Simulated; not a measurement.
CH3NOSSi (`N=C1S[SiH]1O`). Total charge 0; spin multiplicity 1.

Cartesian coordinates in Å:
```
N -1.6850 -1.0632 -0.9212
C -0.6636 -0.3829 -0.6742
S -0.1143 1.1518 -1.5091
Si 0.8755 0.2262 0.0952
O 0.9459 0.9116 1.5705
H -1.7403 -1.8673 -0.2961
H 2.1730 -0.4387 -0.1093
H 0.2088 1.4625 1.8442
```

List the harmonic frequencies (cm⁻¹, unscaled) at PBE0-D4/def2-TZVP. (An estimate is asked.)

The calculation gave: 154, 222, 325, 366, 427, 447, 603, 643, 692, 778, 828, 888, 958, 1176, 1741, 2289, 3473, 3902.

Is this a minimum?

Yes, all 18 modes are real.

Give the ideal-gas thermochemistry at 298.15 K and 1 bar (rigid rotor, harmonic oscillator; point group C1, symmetry number 1).

Zero-point energy 119.1 kJ/mol; H(298) − E = 137.2 kJ/mol; entropy 323.4 J/(mol·K), of which translation 166.9, rotation 112.6, vibration 43.9; G(298) − E = 40.8 kJ/mol.

And at 400, 500, 600, 800 and 1000 K?


```tsv
T (K)	H − E (kJ/mol)	S (J/mol/K)	G − E (kJ/mol)
400	147.9	354.0	6.3
500	159.8	380.4	-30.4
600	172.6	403.8	-69.7
800	200.4	443.7	-154.6
1000	230.1	476.8	-246.7
```

Wall-clock times of runs on this molecule (8 atoms): PBE0-D4/def2-TZVP relaxation, 66 s; PBE0-D4/def2-TZVP vibrational analysis, 3.2 min. They ran on 2 threads of Arm Neoverse V1. The hosts were shared, and the program was a development build.
